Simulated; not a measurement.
Reactions of C$_{2}$H$_{6}$F$_{2}$GeO (`CC[O][GeH]([F])[F]`).

Gas-phase electronic energies from the program, PBE0-D4/def2-TZVP geometries. CCSD(T)/CBS is the MP2 limit (def2-TZVPP, def2-QZVPP) plus CCSD(T) − MP2 in def2-TZVPP, frozen cores. This one scheme is used for every species. DFT in def2-TZVPP. def2 core potentials past Kr. For Ge, Sb outer-core shells are correlated without core-valence functions, which leaves a few kJ/mol of doubt a bond. Scalar relativity is left out up to krypton. One conformer a species, not always the lowest.

| reaction | B2PLYP (kcal/mol) |
| --- | --- |
| `CC[O][GeH]([F])[F]` + `C[Si](O)(F)Cl` → `CCO[Si](C)(F)Cl` + `[OH][GeH]([F])[F]` | -1.8 |
| `CC[O][GeH]([F])[F]` + `[OH][SbH][SiH3]` → `CC[O][SbH][SiH3]` + `[OH][GeH]([F])[F]` | -2.0 |
| `CC[O][GeH]([F])[F]` + H–F → `[F][GeH]([F])[F]` + `CCO` | -6.5 |
| `CC[O][GeH]([F])[F]` + CH₃SH → `C[S][GeH]([F])[F]` + `CCO` | -0.6 |
| `CC[O][GeH]([F])[F]` + `BO[SiH2]S` → `BO[SiH2]SC` + `C[O][GeH]([F])[F]` | 4.8 |

Give the CCSD(T)/CBS values in the same order. (Best estimate.)

The program gave: -2.0, -2.1, -4.1, -1.2, 4.6 kcal/mol.

Largest T1 diagnostic: 0.014, for `[OH][SbH][SiH3]`.

Wall-clock times of runs on species here: PBE0-D4/def2-TZVP vibrational analysis (11 runs), 1.2 s to 3.4 min each. They ran on 2 to 4 threads of various AMD EPYC, Arm Neoverse and Intel Xeon processors (where recorded), plus one NVIDIA H100 GPU for one of the runs. Some shared hosts and GPUs; development build.
